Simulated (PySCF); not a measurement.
(Me)3Hf-O-SiH3, C3H12HfOSi (singlet state).
Bonds: Hf1–C2, Hf1–C3, Hf1–C4, Hf1–O5, O5–Si6. Hydrogens: H7, H8, H9 on C2; H10, H11, H12 on C3; H13, H14, H15 on C4; H16, H17, H18 on Si6.

Method: PBE0-D3(BJ)/def2-SVP geometry optimisation, gas phase, def2 core potentials past Kr in PySCF 2.14.0.

(1) Give the optimised bond lengths and angles.

Answers

(1) 
| bond | length (Å) |
| --- | --- |
| Hf1–C2, Hf1–C3, Hf1–C4 | 2.218 |
| Hf1–O5 | 1.946 |
| C2–H7 and 8 like bonds | 1.106 |
| O5–Si6 | 1.660 |
| Si6–H16, Si6–H17, Si6–H18 | 1.494 |

Bonds in one row agree within 0.01 Å and their mean is given. A selection of angles:
| angle | degrees |
| --- | --- |
| C2–Hf1–C3 | 107.6 |
| C2–Hf1–O5 | 110.6 |
| Hf1–C2–H7 | 112.7 |
| Hf1–C2–H8 | 112.5 |
| Hf1–C2–H9 | 110.2 |
| H7–C2–H8 | 107.0 |
| Hf1–C3–H10 | 114.9 |
| Hf1–O5–Si6 | 179.9 |
| O5–Si6–H16 | 109.9 |
| H16–Si6–H17 | 109.0 |

All 3 C–Hf bonds measure 2.218 to 2.219 Å. Si6 (silicon bonded to O and 3 H) is tetrahedral (angles from 109.0° to 109.9°). Hf1 (hafnium bonded to 3 C and O) is tetrahedral (angles from 107.0° to 112.4°).

Point group: near Cs, missed by 0.34 Å at most; the miss may be what the optimiser left on a soft mode. Stationary, but not proved a minimum.

The PBE0-D3(BJ)/def2-SVP geometry optimisation behind this (18 atoms in its input) took 5.3 min of wall time on one thread of Arm Neoverse V1, with a peak memory of 0.68 GiB. The host was shared with other jobs.
